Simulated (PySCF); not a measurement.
## Calculated NMR parameters of CC(=O)[C@@H]1C[C@]1([SiH3])OC=O

```yaml
Formula: C6H10O3Si
SMILES: CC(=O)[C@@H]1C[C@]1([SiH3])OC=O
InChI: InChI=1S/C6H10O3Si/c1-4(8)5-2-6(5,10)9-3-7/h3,5H,2H2,1,10H3/t5-,6+/m0/s1
Point_group_of_the_computed_structure: C1
Degrees_of_unsaturation: 3
Carbon_signals: 6
Proton_signals: 6
```

Numbering as in the mapped SMILES `[CH3:1][C:2](=[O:3])[C@@H:4]1[CH2:5][C@:6]1([SiH3:7])[O:8][CH:9]=[O:10]`. Each H is labelled by its parent atom. Ha(C5) is cis to C2 on the ring; Hb(C5) is trans to C2 on the ring.

[PySCF 2.14: NMR shieldings at PBE0/pcSseg-1/GIAO; structure optimised with GFN2-xTB; relativity neglected; a single conformation; one averaged value for each set of equivalent atoms; no solvent]

Shifts are taken against calculated references (same method and geometry level): 1H (σref 31.72) and 13C (σref 186.93) and 29Si (σref 349.16) against TMS; 17O (σref 336.08) against H2O.

```tsv
carbon	δC, type	δH (multiplicity)	HMBC from (2–3 bonds)	span of the C tensor (ppm)
C1	36.0, CH3	2.38 (s)	H(C4)	62
C2	205.1, C	–	H(C1), Ha(C5), H(C4), Hb(C5)	205
C4	33.8, CH	1.96 (m)	H(Si7), H(C1), Ha(C5), Hb(C5)	79
C5	21.5, CH2	Ha(C5) 2.09 (m); Hb(C5) 1.07 (m)	H(Si7), H(C4)	46
C6	56.7, C	–	H(C9), H(Si7), Ha(C5), H(C4), Hb(C5)	107
C9	170.7, CH	7.92 (s)	–	155
```

Other nuclei:
```json
{"atoms": "H(Si7)", "nucleus": "1H", "environment": "hydrogen on a silicon bonded to C", "δ (ppm)": "4.34", "σ (ppm)": "27.38"}
{"atoms": "Si7", "nucleus": "29Si", "environment": "silicon bonded to C, 3 H", "δ (ppm)": "-74.4", "σ (ppm)": "423.5"}
{"atoms": "O3", "nucleus": "17O", "environment": "ketone oxygen", "δ (ppm)": "659.3", "σ (ppm)": "-323.3"}
{"atoms": "O10", "nucleus": "17O", "environment": "ester carbonyl oxygen", "δ (ppm)": "418.4", "σ (ppm)": "-82.3"}
{"atoms": "O8", "nucleus": "17O", "environment": "ester alkoxy oxygen", "δ (ppm)": "228.8", "σ (ppm)": "107.3"}
```

1. Carbon types of the structure: 2 × C, 2 × CH, 1 × CH2, 1 × CH3, leaving 3 H on heteroatoms.
2. δC 205.1: ketone carbonyl carbon; low-lying n→π* states of the double bond to the heteroatom give a large paramagnetic term (-265 ppm).
3. δC 170.7: ester carbonyl carbon; it is a carbonyl in resonance with an O or N lone pair, the region of acids, esters and amides.
4. δC 56.7, 33.8, 21.5: three-membered-ring carbon.
5. δC 36.0: methyl carbon α to a carbonyl; α to the electron-withdrawing carbonyl group.
6. δH 2.38: hydrogen on a methyl carbon α to a carbonyl; α to C=O.

Shifts are as computed. Against solution values, carbons near 30 ppm lie about +3 ppm off and those near 130 ppm about +5 ppm. Of 1211 compounds with measured shifts, 218 miss one by over three times the rms of a fit or turn the order of signals round; such compounds aren't used in these exercises. Unscaled 17O shifts of doubly bonded oxygen tend to come out too high, by tens of ppm or more. Experimental scales use liquid or dissolved standards, which lie at an offset from isolated H2O (liquid H2O: subtract about 36 ppm). No couplings were computed; multiplicities are counted from neighbouring protons, with m where these are inequivalent, close in shift, in a saturated or five-membered ring or joined by F or P, and br s for small geminal =CH2 splittings.

Timing: the PBE0/pcSseg-1 NMR shielding run behind this (20 atoms in its input) needed 1.7 min (wall time) on one thread of Arm Neoverse N1, with a peak memory of 1 GiB. The host was shared with other jobs, which can slow a run.
